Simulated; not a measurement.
Consider the substitution at a C–In bond: `[CH3][InH][Cl]` + `FC1N[SiH2]1` → `CN1[SiH2]C1F` + `[Cl][InH2]`.

Computed with an electronic-structure code on PBE0-D4/def2-TZVP structures; ΔE is electronic, products minus reactants. CCSD(T)/CBS adds triple-zeta CCSD(T) − MP2 to the extrapolated MP2 energy (def2 sets, frozen cores). DFT in def2-TZVPP. Elements past krypton have def2 core potentials. For In outer-core shells are correlated without core-valence functions, which leaves a few kJ/mol of doubt a bond.

Problem. Is it downhill or uphill in electronic energy at CCSD(T)/CBS, and by how much? (An estimate is asked.)

Solution. The calculation gave: Uphill: ΔE = +0.60 eV.

Problem. What do these levels give: PBE-D4, PBE0-D4, ωB97X-V, r2SCAN, PBE0, HF/def2-TZVPP, MP2/def2-TZVPP, SCS-MP2/def2-TZVPP, CCSD/def2-TZVPP, CCSD(T)/def2-TZVPP, HF/CBS(def2), CCSD/CBS(def2)? (Best estimate.)

Solution. The program gave: PBE-D4 0.50, PBE0-D4 0.50, ωB97X-V 0.48, r2SCAN 0.54, PBE0 0.51, HF/def2-TZVPP 0.42, MP2/def2-TZVPP 0.62, SCS-MP2/def2-TZVPP 0.56, CCSD/def2-TZVPP 0.55, CCSD(T)/def2-TZVPP 0.56, HF/CBS(def2) 0.43, CCSD/CBS(def2) 0.59 eV.

Largest T1 diagnostic among the species: 0.014.

In def2-TZVPP, CCSD(T) changes the Hartree–Fock value by +0.13 eV (the triples alone add +0.01 eV) and MP2 changes it by +0.19 eV.

Wall times of runs on species here (4 to 11 atoms): PBE-D4/def2-TZVPP single point (4 runs), 0.7 to 2.7 s each; wB97X-V/def2-TZVPP single point (4 runs), 2.3 to 8 s each; CCSD(T)/def2-TZVPP single point (4 runs), 2 s to 2.8 min each; PBE0-D4/def2-TZVP vibrational analysis (3 runs), 5.5 to 98 s each. They ran on 2 to 4 threads of Arm Neoverse V1 (where recorded). Some hosts were shared, and the program was a development build.
